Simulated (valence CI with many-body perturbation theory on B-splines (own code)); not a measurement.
# Po⁺: one-electron terms

Method: valence CI with perturbative core correlation (CI+MBPT): five valence electrons over a frozen Dirac-Fock core [Xe] 4f14 5d10, radial functions for each j: 9 s, 9 p, 8 d, 6 f, 3 g, 1 h, with the one-electron correlation potential Σ1, the two-electron term Σ2, the three-electron term Σ3, Breit, model QED; selected CI, second order for the rest, scaled by the run's own slope (own B-spline code, finite nucleus).

Mean errors against measured p-block spectra of neutral and singly charged atoms are about 60 cm⁻¹ for light ones, 150 cm⁻¹ for heavy ones and 200 to 350 for 6p and 7p shells, the worst levels three or four times that. Among the levels kept, up to 1000 cm⁻¹ of a level comes from second order outside the variational space, and about a tenth of that is noise between levels of different J, which matters for small intervals.

These are the spectroscopic orbitals of the CI (the correlating ones are not listed), shaped by the core and the other valence electrons. h is the expectation value of the core's Dirac-Fock operator, without the valence repulsion; Σ1 is computed up to l = 3 at one energy for each symmetry, that of its lowest orbital but kept below the first core excitation, so for empty shells it is not the orbital's own correlation shift; Breit and QED include the response of the core.

```
Orbital  h (hartree)  Σ1 (cm⁻¹)  Breit (cm⁻¹)  QED (cm⁻¹)  ⟨r⟩ (bohr)
  6s1/2      -2.4935     -14482           296         414       2.101
  7s1/2      -1.1319      -1920          53.7        70.2       5.195
  8s1/2     -0.62347       -575          16.9        22.3       10.04
  9s1/2     -0.39843       -261           7.9        10.4       16.30
  6p1/2      -2.0321     -10825           386        21.5       2.486
  7p1/2     -0.92131      -1297          58.8         2.9       6.416
  8p1/2     -0.53455       -475          22.6         1.1       11.80
  9p1/2     -0.35171       -234          11.4         0.6       18.61
  6p3/2      -1.8623      -8399           142        31.7       2.775
  7p3/2     -0.86787      -1180          25.1         5.4       6.856
  8p3/2     -0.51062       -442          11.6         2.1       12.39
  9p3/2     -0.33916       -221           6.0         1.1       19.31
  6d3/2      -1.1521      -1618          15.4        -3.3       4.759
  7d3/2      -0.6082       -478           5.4        -1.2       10.18
  8d3/2     -0.38698       -224           2.7        -0.6       16.90
  6d5/2       -1.132      -1473           3.3        -1.4       4.855
  7d5/2     -0.60018       -439           1.2        -0.5       10.32
  8d5/2     -0.38296       -207           0.7        -0.2       17.06
  5f5/2     -0.67521       -243          -0.9         0.0       8.385
  6f5/2     -0.43889       -178          -0.9         0.0       14.77
  5f7/2     -0.67711       -243          -1.0         0.0       8.360
  6f7/2     -0.43987       -177          -1.0         0.0       14.74
  5g7/2     -0.40075                      0.0         0.0       13.73
  5g9/2      -0.4008                      0.0         0.0       13.72
```

Among the shells of the start configuration 6s2 6p3, Σ1 is largest in size for 6s1/2, where it is 2.6 % of h.

Lowest root of each symmetry, sizes in configuration state functions:

```tsv
J	Parity	Roots	Reference	Variational	Second order	Change by selected CI (cm⁻¹)	Change by second order (cm⁻¹)
1/2	even	9	27	40000	2410532	-15519	-255
3/2	even	11	38	39982	4763633	-15068	-495
5/2	even	10	37	39999	6608808	-14958	-624
7/2	even	4	23	39996	9207310	-15375	-485
9/2	even	2	14	39987	7505534	-16641	-395
1/2	odd	7	23	39998	2397469	-17740	-304
3/2	odd	10	37	39998	5594549	-14115	-317
5/2	odd	6	32	39999	5671670	-16086	-496
7/2	odd	3	22	39991	9529667	-15725	-332
```

The calculation behind this took 11 min on one thread of Intel Xeon at 2.3 GHz. The host was shared, so the time is rough.
